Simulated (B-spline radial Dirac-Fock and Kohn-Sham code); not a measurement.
# How the binding energies of Cf¹⁶⁺ add up

System: californium as Cf¹⁶⁺, [Xe] 4f14 5d10 5f2 6s2; nuclear rms radius 5.8435 fm (A = 251).

Level of theory: multi-electron Dirac-Fock with separately optimised hole states, Breit and Lamb-shift corrections added in first order; a radial atomic solver. Correlation and solid-state effects are left out. Energies are counted from the vacuum level.

All terms are in eV, carry their sign (relaxation lowers the binding energy) and add up to the binding energy; ⟨r⟩ is the mean radius of the orbital in the initial state.

```
subshell  −ε (Koopmans)  relaxation    Breit  self-energy  vacuum polarisation  binding energy  ⟨r⟩ (bohr)
      1s       136294.0     -103.34  -599.97      -443.72               122.09        135269.1       0.012
      2s        26545.3      -58.79   -77.13       -75.88                20.37         26353.9       0.051
   2p1/2        25640.8      -65.16  -127.82        -9.17                 3.02         25441.7       0.041
   2p3/2        20369.8      -57.66   -64.63        -7.05                -0.59         20239.9       0.052
      3s         7163.0      -30.54   -15.74       -17.83                 4.82          7103.8       0.133
   3p1/2         6749.9      -32.33   -26.40        -2.62                 0.79          6689.3       0.125
   3p3/2         5503.8      -28.27   -12.49        -1.91                -0.19          5460.9       0.145
   3d3/2         4863.7      -32.20   -11.40         1.09                -0.21          4821.0       0.124
   3d5/2         4622.4      -30.90    -7.58         0.49                -0.20          4584.3       0.130
      4s         2170.6      -11.54    -3.82        -4.85                 1.32          2151.7       0.288
   4p1/2         1979.1      -11.79    -6.49        -0.61                 0.20          1960.4       0.286
   4p3/2         1639.2       -9.81    -2.65        -0.43                -0.07          1626.2       0.322
   4d3/2         1337.6      -10.22    -2.08         0.35                -0.07          1325.6       0.317
   4d5/2         1276.2       -9.66    -1.14         0.20                -0.07          1265.6       0.327
   4f5/2          878.3      -10.74    -0.22         0.32                -0.06           867.6       0.311
   4f7/2          861.7      -10.44     0.21         0.26                -0.05           851.7       0.317
      5s          745.0       -2.70    -0.98        -1.29                 0.35           740.4       0.587
   5p1/2          663.2       -2.60    -1.60        -0.12                 0.05           658.9       0.605
   5p3/2          574.1       -1.97    -0.60        -0.08                -0.03           571.4       0.674
   5d3/2          449.0       -1.73    -0.38         0.11                -0.02           446.9       0.722
   5d5/2          434.7       -1.56    -0.17         0.07                -0.02           433.1       0.744
      5f          296.8       -0.97     0.08         0.07                -0.02           295.9       0.873
      6s          323.6       -0.39    -0.31        -0.41                 0.11           322.6       1.114
```

For the deepest level, K (1s), the Breit terms make up -0.444 % of the binding energy, QED -0.238 % and orbital relaxation -0.076 %.

Spin-orbit splittings: 2p 5201.8 eV, 3p 1228.4 eV, 3d 236.8 eV, 4p 334.2 eV, 4d 60.06 eV, 4f 15.96 eV, 5p 87.54 eV, 5d 13.87 eV.

Going to the tabulated ground configuration of the next ion removes an electron from O6,7 (5f), computed at 295.9 eV. NIST lists 310 ± 15 eV as the ionisation energy of this species (theoretical), +14.07 eV from the computed value, within the stated uncertainty.
